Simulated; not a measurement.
Values are calculated unless marked as measured or tabulated.
All-electron atom: the sulfur ion S+ in [Ne] 3s2 3p3. Code: a radial shooting solver on a logarithmic mesh with Libxc functionals. Model: non-relativistic Kohn-Sham, BLYP, spin-unpolarised, spherical densities, point nucleus.

Normalised radial functions P(r) = r R(r), r in bohr:

r,1s,3p
0.003526,0.4152,0.0005
0.004483,0.5199,0.0007
0.005745,0.6528,0.0012
0.007303,0.8095,0.0019
0.009284,0.9969,0.0031
0.0119,1.2252,0.0049
0.01512,1.4793,0.0077
0.01923,1.7613,0.0121
0.02464,2.0706,0.0191
0.03132,2.3669,0.0293
0.03982,2.6298,0.0442
0.05102,2.8231,0.0666
0.06486,2.8869,0.0968
0.08245,2.7869,0.1369
0.1057,2.4897,0.1887
0.1343,2.0337,0.2462
0.1708,1.4803,0.3037
0.2188,0.9156,0.3491
0.2782,0.4780,0.3596
0.3536,0.1984,0.3153
0.4532,0.0591,0.1943
0.5761,0.0127,0.0025
0.7323,0.0017,-0.2413
0.931,0.0001,-0.4909
1.193,0.0000,-0.6913
1.517,0.0000,-0.7706
1.928,0.0000,-0.7132
2.471,0.0000,-0.5449
3.141,0.0000,-0.3458
3.993,0.0000,-0.1761
5.117,0.0000,-0.0654
6.505,0.0000,-0.0177

1s: eigenvalue -2411.0 eV, 0 radial nodes, <r> = 0.0973 bohr, 90 % of the charge inside 0.174 bohr. 3p: eigenvalue -16.656 eV, 1 radial node at r = 0.578 bohr, <r> = 1.90 bohr, 90 % of the charge inside 2.95 bohr.

Time and hardware: the run behind this took 0.09 s of wall time on one thread of Arm Neoverse N1. The host was shared with other jobs.
